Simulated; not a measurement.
Ionisation ladder of caesium, from Cs XXIII to Cs XLIV. Each ion is in the ground configuration listed by NIST, and IE = E(next ion) - E(this ion). Method: scalar-relativistic Kohn-Sham, PBE, spin-unpolarised, spherical densities, point nucleus; computed with a radial shooting solver on a logarithmic mesh with Libxc functionals.

species         configuration  E (hartree)  IE, Delta-SCF (eV)  -e(HOMO) (eV)  HOMO  <r> HOMO (bohr)  IE, NIST (eV)       kind  error (eV)
Cs XXIII    [Ar] 3d10 4s2 4p3   -7571.6393              707.92         690.66    4p            0.646            700     theory        +7.9
Cs XXIV     [Ar] 3d10 4s2 4p2   -7545.6237              743.10         725.71    4p            0.640            753     theory        -9.9
Cs XXV      [Ar] 3d10 4s2 4p1   -7518.3154              778.50         761.01    4p            0.634            791     theory       -12.5
Cs XXVI         [Ar] 3d10 4s2   -7489.7059              882.83         864.70    4s            0.612            875     theory        +7.8
Cs XXVII        [Ar] 3d10 4s1   -7457.2626              919.94         901.50    4s            0.608          916.1  semi-emp.        +3.8
Cs XXVIII           [Ar] 3d10   -7423.4556              1599.4         1558.4    3d            0.265           1592     theory        +7.4
Cs XXIX              [Ar] 3d9   -7364.6776              1683.7         1641.9    3d            0.262           1672     theory       +11.7
Cs XXX               [Ar] 3d8   -7302.8034              1769.5         1726.9    3d            0.258           1757     theory       +12.5
Cs XXXI              [Ar] 3d7   -7237.7763              1856.8         1813.5    3d            0.255           1848     theory        +8.8
Cs XXXII             [Ar] 3d6   -7169.5404              1945.6         1901.6    3d            0.252           1936     theory        +9.6
Cs XXXIII            [Ar] 3d5   -7098.0405              2035.9         1991.1    3d            0.250           2029     theory        +6.9
Cs XXXIV             [Ar] 3d4   -7023.2224              2127.6         2082.2    3d            0.247           2137     theory        -9.4
Cs XXXV              [Ar] 3d3   -6945.0327              2220.8         2174.7    3d            0.244           2230     theory        -9.2
Cs XXXVI             [Ar] 3d2   -6863.4194              2315.4         2268.5    3d            0.242           2329     theory       -13.6
Cs XXXVII            [Ar] 3d1   -6778.3314              2411.3         2363.8    3d            0.239           2422     theory       -10.7
Cs XXXVIII               [Ar]   -6689.7193              2715.5         2673.4    3p            0.267           2683     theory       +32.5
Cs XXXIX         [Ne] 3s2 3p5   -6589.9274              2802.1         2759.7    3p            0.265           2767     theory       +35.1
Cs XL            [Ne] 3s2 3p4   -6486.9530              2889.2         2846.6    3p            0.263           2859     theory       +30.2
Cs XLI           [Ne] 3s2 3p3   -6380.7756              2976.9         2933.9    3p            0.262           2945     theory       +31.9
Cs XLII          [Ne] 3s2 3p2   -6271.3783              3064.8         3021.7    3p            0.260           3118     theory       -53.2
Cs XLIII         [Ne] 3s2 3p1   -6158.7494              3152.8         3109.7    3p            0.258           3214     theory       -61.2
Cs XLIV              [Ne] 3s2   -6042.8850              3407.1         3365.7    3s            0.265           3392     theory       +15.1

Reference values: NIST Atomic Spectra Database (exp. = measured, semi-emp. = semi-empirical, theory = theoretical value adopted there). The ionisation energy per charge of the ion left behind rises most, in proportion, at Cs XXVIII ([Ar] 3d10), from 34.072 to 57.123 eV. Spin polarisation and multiplet splitting are left out, so open shells lie too high by an amount that depends on their filling. Spin-orbit splitting is averaged out at the scalar-relativistic level.

Beside tabulated values, note that spin-unpolarised runs miss the spin-polarisation part of the exchange energy of open shells.

Run times: 23 timed runs behind this took 0.06 to 0.1 s of wall time each (median 0.08 s), on one thread (processor not recorded).
